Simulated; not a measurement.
Charge is removed step by step from the 6p down level of the radium ion Ra+, starting from [Hg] 6p(up 3, down 3) 7s1. Calculated with a radial shooting solver on a logarithmic mesh with Libxc functionals: scalar-relativistic Kohn-Sham, r2SCAN, spin-polarised, spherical densities, finite nucleus; open shells are filled with parallel spins first (spin-orbit coupling, left out, can overturn this in heavy ions); meta-GGA in the generalised Kohn-Sham scheme; Fermi nuclear charge, rms radius 5.7211 fm. At the starting occupation the eigenvalue is -22.676 eV. Estimate the energy to remove one whole electron from this level, the eigenvalue at the end, and how far E(n) bends from a straight line.

Answer. Delta-SCF 27.135 eV; final eigenvalue -31.709 eV; the deviation from the straight line is -1.129 eV at 0.5 electron removed, the largest on the grid computed. Slater's transition state (half an electron removed) gives 27.130 eV. Integrating minus the eigenvalue over the occupation (Janak's theorem) gives 27.151 eV. In this scalar-relativistic scheme the density is built from large components alone, so the theorem holds only approximately. The mean slope of the eigenvalue, de/dn, is 9.03 eV per electron.

Timing: 11 timed runs behind this took 0.35 to 0.38 s of wall time each (median 0.38 s), on one thread (processor not recorded).
